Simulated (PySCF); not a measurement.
GeH7NSi2, SMILES [NH]1[GeH2][SiH2][SiH2]1. Heavy atoms are numbered as in [NH:1]1[SiH2:2][SiH2:3][GeH2:4]1. Hydrogens are named by the atom that carries them.

Geometry optimised at ωB97X-D3(BJ)/def2-SVP. This is a generated structure with no PubChem entry under its InChIKey; it may be hypothetical.

Computed with ωB97X/def2-TZVP (PySCF).

ESP charges are fitted to the potential on shells at 1.4 to 2.0 van der Waals radii. Atomic charges (e), one atom of each kind:

| atom | meta-Löwdin | Löwdin | ESP fit | Mulliken | IAO |
|---|---|---|---|---|---|
| N1 (NH) | -0.78 | -0.28 | -0.61 | -0.59 | -0.91 |
| Si2 (SiH2) | 0.54 | 0.08 | 0.33 | … | 0.67 |
| Si3 (SiH2) | 0.11 | 0.07 | -0.01 | -0.05 | 0.17 |
| Ge4 (GeH2) | 0.43 | 0.28 | 0.25 | 0.28 | 0.53 |
| H on N1 | 0.23 | 0.15 | 0.34 | … | 0.26 |
| H on Si2 | -0.12 | -0.05 | -0.09 | -0.05 | -0.15 |
| H on Si3 | -0.07 | -0.03 | -0.01 | … | -0.09 |
| H on Ge4 | -0.08 | -0.06 | -0.05 | … | -0.11 |

**Question.** Fill in the missing entries. (An estimate is asked for; the answer gives what the named calculation found.)

**Answer.** 
- Si2 (SiH2), Mulliken: 0.29
- H on N1, Mulliken: 0.22
- H on Si3, Mulliken: -0.01
- H on Ge4, Mulliken: -0.01
